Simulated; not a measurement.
Values are calculated unless marked as measured or tabulated.
All-electron atom: Pu II in [Rn] 5f6 7s1. Code: a radial shooting solver on a logarithmic mesh with Libxc functionals. Model: Dirac Kohn-Sham, PBE, spin-unpolarised, spherical densities, point nucleus; open shells fill j = l - 1/2 first.

Normalised radial functions P(r) = r R(r) (large component), r in bohr:

r,5d3/2,6s1/2,7s1/2
0.003076,0.0010,0.1235,0.0418
0.004235,0.0020,0.1325,0.0448
0.005833,0.0043,0.1308,0.0442
0.007968,0.0089,0.1120,0.0379
0.01097,0.0188,0.0676,0.0229
0.01511,0.0390,-0.0059,-0.0020
0.02081,0.0783,-0.0994,-0.0337
0.02866,0.1488,-0.1805,-0.0610
0.03915,0.2568,-0.1914,-0.0647
0.05392,0.3965,-0.0786,-0.0265
0.07425,0.5016,0.1361,0.0462
0.1023,0.4391,0.2792,0.0944
0.1408,0.0860,0.1260,0.0420
0.1924,-0.4402,-0.2465,-0.0840
0.2649,-0.7194,-0.3621,-0.1210
0.3648,-0.2874,0.1034,0.0391
0.5024,0.6452,0.5574,0.1864
0.6919,1.2582,0.2018,0.0467
0.9529,1.0887,-0.6473,-0.2345
1.302,0.5556,-1.0164,-0.2552
1.793,0.1640,-0.7250,0.0738
2.469,0.0261,-0.2849,0.4607
3.4,0.0019,-0.0602,0.5990
4.682,0.0000,-0.0060,0.4469
6.396,0.0000,-0.0002,0.2044
8.809,0.0000,0.0000,0.0492
12.13,0.0000,0.0000,0.0052

5d3/2: eigenvalue -116.54 eV, 2 radial nodes at r = 0.149, 0.406 bohr, <r> = 0.829 bohr, 90 % of the charge inside 1.21 bohr. 6s1/2: eigenvalue -54.635 eV, 5 radial nodes at r = 0.0148, 0.0612, 0.157, 0.346, 0.748 bohr, <r> = 1.42 bohr, 90 % of the charge inside 2.02 bohr. 7s1/2: eigenvalue -8.894 eV, 6 radial nodes at r = 0.0148, 0.0611, 0.157, 0.344, 0.729, 1.69 bohr, <r> = 3.79 bohr, 90 % of the charge inside 5.48 bohr.

Run time: the calculation behind this took 0.29 s of wall time on one thread (processor not recorded).
